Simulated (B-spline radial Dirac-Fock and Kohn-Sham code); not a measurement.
Method: Dirac-Fock ΔSCF + Breit + QED. Computed with an atomic code on a B-spline grid. Correlation energy is missing from these numbers.

Q: Identify the element and charge state from the binding energies below (tabulated ground configuration; the least bound level is included).

```
level  binding energy (eV)
   1s              85290.6
   2s              20161.6
   2p              18503.9
```

A: Pt⁶⁹⁺: Z = 78 with 9 electrons, [He] 2s2 2p5. The hydrogen-like estimate √(E/Ry) = 79.2 for the K level lies 1.2 above Z (screening lowers it, relativity raises it); the outermost level, at 18503.9 eV, points to the charge.

Q: An atom or ion in its tabulated ground configuration has these computed binding energies (the last is its least bound level). Which is it?

| level | binding energy (eV) |
| --- | --- |
| 1s | 128583.3 |
| 2s | 29695.3 |
| 2p1/2 | 28912.7 |
| 2p3/2 | 24630.5 |
| 3s | 11685.2 |
| 3p1/2 | 11367.1 |
| 3p3/2 | 10227.5 |

A: Pu⁷⁶⁺: Z = 94 with 18 electrons, [Ne] 3s2 3p6. The hydrogen-like estimate √(E/Ry) = 97.2 for the K level lies 3.2 above Z (screening lowers it, relativity raises it); the outermost level, at 10227.5 eV, points to the charge.

Q: An atom or ion in its tabulated ground configuration has these computed binding energies (the last is its least bound level). Which is it?

| level | binding energy (eV) |
| --- | --- |
| 1s | 96941.5 |
| 3s | 5520.9 |
| 3p1/2 | 5203.9 |
| 3d3/2 | 4106.4 |
| 4p1/2 | 2008.6 |
| 4d3/2 | 1614.3 |
| 4f | 1301.3 |

A: At³³⁺: Z = 85 with 52 electrons, [Kr] 4d10 4f6. The hydrogen-like estimate √(E/Ry) = 84.4 for the K level lies 0.6 below Z (screening lowers it, relativity raises it); the outermost level, at 1301.3 eV, points to the charge.

Q: An atom or ion in its tabulated ground configuration has these computed binding energies (the last is its least bound level). Which is it?

```
level  binding energy (eV)
   1s              10008.1
   2s               1552.8
2p1/2               1398.2
   3s                438.9
3p1/2                384.1
3p3/2                380.0
   3d                308.3
```

A: Zn¹¹⁺: Z = 30 with 19 electrons, [Ar] 3d1. The hydrogen-like estimate √(E/Ry) = 27.1 for the K level lies 2.9 below Z; the outermost level, at 308.3 eV, points to the charge.
